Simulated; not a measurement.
Initial-state core-level shifts of the einsteinium ion Es+ when its valence configuration changes from [Rn] 5f11 7s1. Calculated with a radial shooting solver on a logarithmic mesh with Libxc functionals: scalar-relativistic Kohn-Sham, r2SCAN, spin-unpolarised, spherical densities, finite nucleus; meta-GGA in the generalised Kohn-Sham scheme; Fermi nuclear charge, rms radius 5.85 fm (estimated from 0.836 A^(1/3) + 0.57 fm). Shifts are changes of the shell-averaged eigenvalues in eV (positive: less bound); the change of the density at the nucleus, which sets a Mossbauer isomer shift, is in e/bohr^3, on a base of 1.255e+07.

valence                2s       2p       3d       4p  density at nucleus
5f12               +6.047   +6.040   +6.259   +6.262                -406
5f10 7s1 7p1       -8.769   -8.760   -9.039   -9.012                +217
5f10 7s2           -7.052   -7.043   -7.329   -7.301                +562
5f11 7s0.5 7p0.5   -0.876   -0.876   -0.871   -0.872                -144
5f10.5 7s1 7p0.5   -4.299   -4.295   -4.426   -4.417                +101
5f9 6d2 7s1       -11.598  -11.574  -12.247  -12.168                +395
5f8.5 6d2.5 7s1   -14.646  -14.614  -15.494  -15.375                +504
5f9 7s2 7p1       -16.559  -16.538  -17.167  -17.069                +879
5f8.5 7s2 7p1.5   -21.500  -21.473  -22.294  -22.143               +1056

Timing: 10 timed runs behind this took 0.21 to 0.24 s of wall time each (median 0.23 s), on one thread (processor not recorded).
